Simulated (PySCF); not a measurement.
Input of a run (PBE0-D3(BJ)/def2-SVP geometry optimisation, gas phase (PySCF 2.14.0)), started from GFN2-xTB:
```
{"job": {"xc": "PBE0", "basis": "def2-SVP", "d3": "d3bj", "grid": 1, "kind": "geom"}, "charge": 0, "multiplicity": 1}
C      3.480956    -0.154935    -0.382085
C      2.259359     0.310673    -0.200963
C      1.036052    -0.294558    -0.800098
C      0.020037    -0.867978     0.213872
C     -0.872102     0.212328    -0.329579
C     -2.101310     0.642453    -0.114788
C     -3.019626     0.034961     0.896040
O      0.069504     0.687098    -1.227242
H      3.675739    -1.010521    -1.007897
H      4.335986     0.296644     0.090321
H      2.072584     1.174490     0.422474
H      1.288119    -0.971739    -1.622519
H     -0.305061    -1.888270     0.021575
H      0.305244    -0.759261     1.258928
H     -2.475186     1.477200    -0.688341
H     -3.945647    -0.287809     0.421055
H     -3.278414     0.767653     1.660628
H     -2.554994    -0.822093     1.376961
```

Output (energies in Eh, forces in Eh/bohr):
```
step   0  E = -347.26198864  max force = 0.015925
step   1  E = -347.26421271  max force = 0.002473
step   2  E = -347.26427380  max force = 0.001306
step   3  E = -347.26431937  max force = 0.001616
step   4  E = -347.26437095  max force = 0.001371
step   5  E = -347.26442341  max force = 0.001213
step   6  E = -347.26442855  max force = 0.000597
step   7  E = -347.26443710  max force = 0.000269
optimisation converged
```

**Question.** Summarise the run.

**Answer.** The energy falls by 0.067 eV over 8 energy and gradient evaluations, the largest force component goes from 0.0159 to 2.7e-04 Eh/bohr, and the atoms move by 0.133 Å rms after alignment. Among the bonds, C1–H9 and C1–H10 change most and about equally (+0.017 Å). Bonds longer at the end by more than 0.005 Å: 12 of 18; shorter: 1. Among the angles that change most is C2–C3–C4, from 115.2° to 117.3°. Among the dihedrals that turn most is H11–C2–C3–O8, from 39° to 50°. The energy never rose by more than 1e-6 Eh on the way. The first step brought 91 % of the lowering.

**Question.** What are the final bond lengths?

**Answer.** C1=C2 1.333 Å, C2–C3 1.487 Å, C3–C4 1.546 Å, C4–C5 1.504 Å, C5=C6 1.332 Å, C6–C7 1.493 Å, C5–O8 1.374 Å, C3–O8 1.446 Å, C1–H9 1.095 Å, C1–H10 1.093 Å, C2–H11 1.097 Å, C3–H12 1.103 Å, C4–H13 1.099 Å, C4–H14 1.100 Å, C6–H15 1.095 Å, C7–H16 1.103 Å, C7–H17 1.104 Å, C7–H18 1.101 Å. Numbering counts from 1 in the input's order; the species is `C=C[C@H]1C/C(=C\C)O1`.

The run used 162 basis functions and 57 SCF cycles in all. The run took 53 s on Arm Neoverse V2, one thread, shared host with 96 logical CPUs at a one-minute load of 66, and the process peaked at 0.71 GiB of memory.

PBE0-D3(BJ)/def2-SVP frequencies: not computed here. One conformer, not necessarily the lowest.
